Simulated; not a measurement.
Question: Numerical settings for neutral polonium, [Hg] 6p4. Calculated with a radial shooting solver on a logarithmic mesh with Libxc functionals: scalar-relativistic Kohn-Sham, LDA (Slater exchange, Perdew-Wang correlation), spin-polarised, spherical densities, finite nucleus; open shells are filled with parallel spins first (spin-orbit coupling, left out, can overturn this in heavy ions); Fermi nuclear charge, rms radius 5.5628 fm. The defaults (mesh step 0.008 in ln r, mesh end at 40 bohr or more with all orbitals vanishing there, Anderson mixing 0.5 over 9 steps, residual threshold near 1e-9 with the energy settled to 1e-9 hartree or 1e-11 of itself, here a cap of 50 iterations) give E = -22173.777 hartree and 6p at -5.251 eV in 14 iterations. Run on one thread of a shared host, so times are rough (Intel(R) Xeon(R) 6975P-C): 0.23 s of CPU time, 0.23 s wall, 14 iterations on 2440 mesh points. One setting is changed at a time: mesh step in ln r 0.03; mesh step in ln r 0.005; mesh step in ln r 0.05; residual threshold 0.01; residual threshold 1e-16; mixing 0.05; linear mixing, mixing 0.8; linear mixing, mixing 0.05; mixing history 20; iteration cap 5. Which runs fail to converge, and which converge to a wrong energy?

Answer: Not converged within the cap: residual threshold 1e-16; linear mixing, mixing 0.8; linear mixing, mixing 0.05; iteration cap 5. No run marked as converged misses the energy by more than 1 mhartree.
